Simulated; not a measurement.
Computed with an electronic-structure code on PBE0-D4/def2-TZVP structures; ΔE is electronic, products minus reactants. CBS: MP2 limit from def2 TZ/QZ plus the TZ coupled-cluster correction, frozen cores. DFT in def2-TZVPP. B3LYP here is the variant with VWN-RPA as its local correlation; programs differ in this. Elements past krypton have def2 core potentials. For Sn outer-core shells are correlated without core-valence functions, which leaves a few kJ/mol of doubt a bond.

Consider the formal exchange of groups at the Si–Si bond: `F[C@H]1O[Si@H]1[SiH3]` + `[CH3][SnH2][AlH2]` → `[CH3][SnH]([AlH2])[SiH3]` + `FC1O[SiH2]1`.

`F[C@H]1O[Si@H]1[SiH3]`:

```xyz
10

F    -0.137    2.361    0.292
C     0.568    1.439    1.005
O    -0.259    0.553    1.718
Si    0.566   -0.326    0.525
Si   -0.717   -1.064   -1.272
H     1.307    1.951    1.621
H     1.604   -1.243    1.061
H     0.199   -1.508   -2.356
H    -1.572    0.051   -1.745
H    -1.559   -2.214   -0.850
```

`[CH3][SnH2][AlH2]`:

```xyz
10

C     1.005    0.230    1.497
Sn   -0.280   -0.784    0.100
Al   -0.947    0.662   -2.033
H     1.239   -0.434    2.330
H     1.931    0.525    1.005
H     0.509    1.121    1.881
H     0.519   -2.230   -0.372
H    -1.675   -1.295    0.963
H    -0.329    2.109   -2.263
H    -1.971    0.096   -3.109
```

`[CH3][SnH]([AlH2])[SiH3]`:

Z-matrix (Å, degrees):
```
C
Sn 1 2.157
H 1 1.090 2 109.7
H 1 1.090 2 109.8 3 120.0
H 1 1.090 2 110.0 3 -120.0
Al 2 2.656 1 113.8 3 -178.1
Si 2 2.573 1 107.5 3 -54.9
H 2 1.719 1 107.1 3 58.6
H 6 1.590 2 120.6 1 19.8
H 6 1.589 2 120.7 1 -162.1
H 7 1.489 2 111.3 1 54.7
H 7 1.490 2 110.2 1 -65.0
H 7 1.488 2 111.1 1 175.5
```

`FC1O[SiH2]1`:

Z-matrix (Å, degrees):
```
C
O 1 1.418
Si 1 1.819 2 61.0
F 1 1.360 2 112.6 3 113.9
H 1 1.089 2 113.7 3 -121.2
H 3 1.476 1 120.6 2 99.0
H 3 1.478 1 123.6 2 -96.1
```

(1) Is it downhill or uphill in electronic energy at CCSD(T)/CBS, and by how much? (Estimate.)

(2) What do these levels give: PBE-D4, ωB97X-V, ωB97M-V, B2PLYP, r2SCAN, B3LYP, HF/def2-TZVPP, MP2/def2-TZVPP, CCSD(T)/def2-TZVPP, MP2/def2-QZVPP, SCS-MP2/def2-QZVPP, MP2/CBS(def2)? (Estimate.)

Largest T1 diagnostic among the species: 0.016.

Results:

(1) Computed: Downhill: ΔE = -0.31 eV.

(2) The calculation gave: PBE-D4 -0.22, ωB97X-V -0.24, ωB97M-V -0.28, B2PLYP -0.28, r2SCAN -0.24, B3LYP -0.25, HF/def2-TZVPP -0.27, MP2/def2-TZVPP -0.35, CCSD(T)/def2-TZVPP -0.27, MP2/def2-QZVPP -0.37, SCS-MP2/def2-QZVPP -0.34, MP2/CBS(def2) -0.39 eV.

Wall times of runs on species here (7 to 13 atoms): PBE-D4/def2-TZVPP single point (4 runs), 2.2 to 3.8 s each; wB97X-V/def2-TZVPP single point (4 runs), 7 to 13 s each; wB97M-V/def2-TZVPP single point (4 runs), 9 to 19 s each; MP2/def2-QZVPP single point (4 runs), 13 to 25 s each; PBE0-D4/def2-TZVP relaxation (4 runs), 21 s to 2.5 min each; PBE0-D4/def2-TZVP vibrational analysis (3 runs), 78 s to 3.9 min each. They ran on 2 to 4 threads of various Arm Neoverse and Intel Xeon processors (where recorded). Some hosts were shared with other jobs. The program was a development build.
